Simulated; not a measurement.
All-electron atom: Og in [Rn] 5f14 6d10 7s1.75 7p6 7d0.25 (fractional occupations, a model configuration).

Calculated with a radial shooting solver on a logarithmic mesh with Libxc functionals: Dirac Kohn-Sham, LDA (Slater exchange, Perdew-Wang correlation), spin-unpolarised, spherical densities, point nucleus; open shells fill j = l - 1/2 first.

Energy parts (hartree):
| part | energy |
|---|---|
| total | -55169.2800 |
| kinetic | 88684.9032 |
| electron-nucleus | -162205.6295 |
| Hartree | 19115.3859 |
| exchange-correlation | -763.9396 |

Orbitals (lengths in bohr, moments of r in powers of bohr; r(90%) holds 90 % of the orbital's charge):
| orbital | occ. | eigenvalue (hartree) | r(90%) |
|---|---|---|---|
| 1s1/2 | 2 | -8257.215 | 0.0168 |
| 2s1/2 | 2 | -1727.676 | 0.0583 |
| 2p1/2 | 2 | -1673.374 | 0.0488 |
| 2p3/2 | 4 | -1124.247 | 0.0685 |
| 3s1/2 | 2 | -468.5236 | 0.143 |
| 3p1/2 | 2 | -445.2244 | 0.136 |
| 3p3/2 | 4 | -310.9288 | 0.173 |
| 3d3/2 | 4 | -280.3734 | 0.152 |
| 3d5/2 | 6 | -259.4712 | 0.161 |
| 4s1/2 | 2 | -137.9221 | 0.296 |
| 4p1/2 | 2 | -127.0124 | 0.294 |
| 4p3/2 | 4 | -88.03569 | 0.360 |
| 4d3/2 | 4 | -72.99065 | 0.355 |
| 4d5/2 | 6 | -67.20319 | 0.371 |
| 4f5/2 | 6 | -47.53635 | 0.350 |
| 4f7/2 | 8 | -45.80380 | 0.358 |
| 5s1/2 | 2 | -38.24849 | 0.569 |
| 5p1/2 | 2 | -33.37098 | 0.582 |
| 5p3/2 | 4 | -21.71815 | 0.707 |
| 5d3/2 | 4 | -15.20539 | 0.751 |
| 5d5/2 | 6 | -13.65620 | 0.786 |
| 5f5/2 | 6 | -5.83557 | 0.902 |
| 5f7/2 | 8 | -5.47580 | 0.923 |
| 6s1/2 | 2 | -8.27739 | 1.12 |
| 6p1/2 | 2 | -6.41280 | 1.19 |
| 6p3/2 | 4 | -3.62396 | 1.49 |
| 6d3/2 | 4 | -1.51587 | 1.83 |
| 6d5/2 | 6 | -1.25853 | 1.95 |
| 6f5/2 | 0 | -0.00194 | 40.2 |
| 6f7/2 | 0 | -0.00194 | 40.2 |
| 7s1/2 | 1.75 | -1.09746 | 2.54 |
| 7p1/2 | 2 | -0.61444 | 3.00 |
| 7p3/2 | 4 | -0.26048 | 4.29 |
| 7d3/2 | 0.25 | -0.01000 | 27.6 |
| 7d5/2 | 0 | -0.00963 | 28.4 |

The highest occupied level is 7d3/2 at -0.272 eV. The density falls to 0.001 e/bohr^3 at r = 4.79 bohr. Summed over all electrons, <r^2> = 188.7 bohr^2, which gives a Langevin (diamagnetic) susceptibility term of -149 x 10^-6 cm^3/mol.

The run behind this took 0.33 s (wall time) on one thread (processor not recorded).
